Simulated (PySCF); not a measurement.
Predicted microwave data (PySCF 2.14.0, PBE0-D3(BJ)/def2-SVP geometry optimisation, gas phase) for one isomer of C7H12O2:

| Property | Result |
| --- | --- |
| Rotational constants | A = 2977, B = 978.8, C = 841.1 MHz |
| Dipole components | \|μa\| = 1.52 D, \|μb\| = 0.18 D, \|μc\| = 1.09 D |
| Inertial defect | -85.25 u·Å² |
| κ | -0.87 |

Task: Which candidate fits, each taken in the one conformer that was computed?
A. `[CH3:1][C:2](=[O:3])[O:4][CH2:5][CH:6]=[C:7]([CH3:8])[CH3:9]` with C1–C2–O4–C5 180°, C2–O4–C5–C6 -80°, O4–C5–C6–C7 -111° (prenyl acetate)
B. `[CH3:1][C:2](=[O:3])[O:4][CH:5]1[CH2:6][CH2:7][CH2:8][CH2:9]1` with C1–C2–O4–C5 178°, C2–O4–C5–C6 82°, O4–C5–C6–C7 163°, C5–C6–C7–C8 -37°, C6–C7–C8–C9 18°, C7–C8–C9–C5 9°
C. `[CH3:1]/[CH:2]=[C:3](\[CH3:4])[CH2:5][O:6][C:7]([CH3:8])=[O:9]` with C2–C3–C5–O6 8°, C3–C5–O6–C7 92°, C5–O6–C7–C8 -176°
D. `[CH3:1][CH2:2]/[C:3]([CH3:4])=[C:5](\[CH3:6])[O:7][CH:8]=[O:9]` with C1–C2–C3–C4 82°, C3–C5–O7–C8 114°, C5–O7–C8–O9 -2°
E. `[CH3:1]/[CH:2]=[C:3](\[CH3:4])[C:5](=[O:6])[O:7][CH2:8][CH3:9]` with C2–C3–C5–O6 0°, C3–C5–O7–C8 180°, C5–O7–C8–C9 83° (ethyl tiglate)

Result: D. It is CC/C(C)=C(\C)OC=O, an asymmetric top, point group C1. The candidates at the same level (rigid rotor, commonest isotopes):

```csv
SMILES,A (MHz),B (MHz),C (MHz),μa (D),μb (D),μc (D),Δ (u·Å²),point group,rotor
CC/C(C)=C(\C)OC=O,2977,978.8,841.1,1.52,0.18,1.09,-85.25,C1,asymmetric top
CC(=O)OC1CCCC1,4084,913.0,816.6,0.67,1.47,0.72,-58.36,C1,near-prolate asymmetric top
C/C=C(\C)COC(C)=O,2614,948.0,812.6,0.66,0.62,1.42,-104.57,C1,asymmetric top
C/C=C(\C)C(=O)OCC,3721,844.1,739.5,0.44,1.54,0.24,-51.11,C1,near-prolate asymmetric top
CC(=O)OCC=C(C)C,3522,726.5,680.7,1.21,1.46,0.99,-96.69,C1,near-prolate asymmetric top
```

`CC(=O)OCC=C(C)C` has B 26 % too low; `CC(=O)OC1CCCC1` has A 37 % too high; `C/C=C(\C)C(=O)OCC` has A 25 % too high; `C/C=C(\C)COC(C)=O` has A 12 % too low. No structure here is proved a minimum.

Run times: 5 timed runs behind this (PBE0-D3(BJ)/def2-SVP geometry optimisation; inputs of 21 atoms) took 2.7 to 10 min of wall time each (median 3.6 min), on one thread of various Intel Xeon processors (where recorded). Some hosts were shared with other jobs, which can slow a run.
